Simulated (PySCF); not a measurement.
Compound: C₇H₄ClN.
Atom-mapped SMILES: `[N:1]#[C:2][c:3]1[cH:4][cH:5][cH:6][cH:7][c:8]1[Cl:9]` (hydrogens: H10 on C4; H11 on C5; H12 on C6; H13 on C7)

A GFN2-xTB structure was refined with PySCF 2.14.0, PBE0/def2-SV(P) geometry optimisation, gas phase. Its GFN2-xTB values:

| coordinate | GFN2-xTB |
| --- | --- |
| N1≡C2 | 1.146 Å |
| C2–C3 | 1.415 Å |
| C3–C4 | 1.396 Å |
| C3–C8 | 1.398 Å |
| C4–C5 | 1.381 Å |
| C4–H10 | 1.080 Å |
| C5–C6 | 1.387 Å |
| C5–H11 | 1.079 Å |
| C6–C7 | 1.385 Å |
| C6–H12 | 1.079 Å |
| C7–C8 | 1.385 Å |
| C7–H13 | 1.078 Å |
| C8–Cl9 | 1.727 Å |
| N1–C2–C3 | 179.0° |
| C2–C3–C8 | 120.8° |
| C3–C4–C5 | 120.1° |
| C3–C8–C7 | 120.1° |
| C3–C8–Cl9 | 119.7° |
| C4–C3–C8 | 119.5° |
| C4–C5–C6 | 120.0° |
| C7–C8–Cl9 | 120.2° |

Problem. How do these coordinates change at the PBE0/def2-SV(P) level?

Solution. 
| coordinate | PBE0/def2-SV(P) (Å or °) | change |
| --- | --- | --- |
| C2–C3 | 1.431 | +0.016 |
| C6–H12 | 1.094 | +0.015 |
| C5–H11 | 1.093 | +0.014 |
| C7–H13 | 1.092 | +0.014 |
| N1≡C2 | 1.159 | +0.013 |
| C4–H10 | 1.093 | +0.013 |
| C3–C8 | 1.407 | +0.009 |
| C4–C5 | 1.390 | +0.009 |
| C5–C6 | 1.396 | +0.009 |
| C6–C7 | 1.393 | +0.008 |
| C3–C4 | 1.404 | +0.008 |
| C7–C8 | 1.393 | +0.008 |
| C8–Cl9 | 1.722 | -0.005 |
| N1–C2–C3 | 178.0 | -1.0 |
| C7–C8–Cl9 | 119.7 | -0.5 |
| C3–C4–C5 | 120.5 | +0.4 |
| C4–C3–C8 | 119.1 | -0.4 |
| C3–C8–Cl9 | 120.1 | +0.4 |
| C2–C3–C8 | 121.1 | +0.3 |
| C4–C5–C6 | 119.8 | -0.2 |
| C3–C8–C7 | 120.3 | +0.2 |

The energy falls by 0.046 eV over 5 energy and gradient evaluations, the largest force component goes from 0.0328 to 2.2e-04 Eh/bohr, and the atoms move by 0.021 Å rms after alignment. Among the bonds, C2–C3 and C6–H12 change most and about equally (+0.015 to +0.016 Å). Bonds longer at the end by more than 0.005 Å: 12 of 13; shorter: 0. Rotational constants go from 2016, 1396, 824.7 to 1971, 1385, 813.5 MHz.

The run used 138 basis functions and 34 SCF cycles in all.

No frequency check.

Run time: the PBE0/def2-SV(P) geometry optimisation behind this (13 atoms in its input) took 31 s (wall time) on one thread of Arm Neoverse V1, with a peak memory of 0.61 GiB. The host was shared, so the time is rough.
